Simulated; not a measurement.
# Worked example: C3H10Ge + C2H3Cl → C2H7ClGe + C3H6

Species: C3H10Ge `C[CH2][GeH2][CH3]`, singlet; C2H3Cl `C=CCl`, singlet; C2H7ClGe `C[CH2][GeH2][Cl]`, singlet; C3H6 (propene) `C=CC`, singlet. The partners trade CH3 for Cl: Ge–CH3 and C–Cl bonds give way to Ge–Cl and C–CH3.

Shapes, held fixed at every level: PBE0-D4/def2-TZVP. Flexible molecules stand in one conformer, not always the lowest. Programs: an electronic-structure code. The zero-point and thermal change to 298 K, harmonic and unscaled (PBE0-D4/def2-TZVP), is +4.8 kJ/mol.

At CCSD(T)/def2-TZVPP; 1 Eh = 2625.50 kJ/mol:

| species | energy (Eh) |
| --- | --- |
| C3H10Ge | -2195.726670 |
| C2H3Cl | -537.569288 |
| C2H7ClGe | -2615.655730 |
| C3H6 | -117.684210 |

**Question.** Work out ΔH(298 K) of the reaction at this level.

**Answer.** 
1. Products less reactants: (-2615.655730) + (-117.684210) − [(-2195.726670) + (-537.569288)] = -0.043982 Eh = -115.5 kJ/mol.
2. With the thermal change: -115.5 + (+4.8) = -110.7 kJ/mol.

Other levels give -143.2 (HF/def2-SVP) to -106.1 kJ/mol (PBE-D4/def2-TZVPP). No measured value is set beside it here. Relativity is left out for Ge. Outer-core shells of Ge are correlated in most correlated rows, in sets that cover them unevenly.

Cost: 24 timed runs behind this (inputs of 6 to 14 atoms) needed 0.35 s to 2.5 min of wall time each (median 4.4 s), on 2 to 4 threads of Intel Xeon Platinum 8488C (where recorded). Some hosts were shared with other jobs. The program was a development build.
